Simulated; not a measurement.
Calculated with an electronic-structure code (gas phase, PBE0-D4/def2-TZVP geometries, no zero-point term in ΔE). CCSD(T)/CBS adds triple-zeta CCSD(T) − MP2 to the extrapolated MP2 energy (def2 sets, frozen cores). This one scheme is used for every species. DFT in def2-TZVPP. For Se outer-core shells are correlated without core-valence functions, which leaves a few kJ/mol of doubt a bond. Scalar relativity is left out up to krypton. One conformer a species, not always the lowest.

`OB1CO1` + `C[Se]B(F)F` → `C[Se]B1CO1` + `OB(F)F`  (redistribution)

(1) Is it downhill or uphill in electronic energy at CCSD(T)/CBS, and by how much? (Estimate.)

(2) What do these levels give: ωB97M-V, B2PLYP, PBE, SCS-MP2/def2-TZVPP, CCSD(T)/def2-TZVPP, MP2/CBS(def2)? (An estimate is asked.)

Largest T1 diagnostic among the species: 0.014.

Answers

(1) Computed: Downhill: ΔE = -0.28 eV.

(2) The calculation gave: ωB97M-V -0.23, B2PLYP -0.25, PBE -0.21, SCS-MP2/def2-TZVPP -0.30, CCSD(T)/def2-TZVPP -0.29, MP2/CBS(def2) -0.30 eV.

From PBE to PBE0 (25 % exact exchange), in def2-TZVPP and without D4, ΔE moves by −0.03 eV.

Wall times of runs on species here (5 to 10 atoms): PBE0-D4/def2-TZVPP single point (4 runs), 0.75 to 3.6 s each; CCSD(T)/def2-TZVPP single point (4 runs), 7 s to 4.1 min each. They ran on 2 to 4 threads of Arm Neoverse V1 or Intel Xeon Platinum 8259CL. The hosts were shared, and the program was a development build.
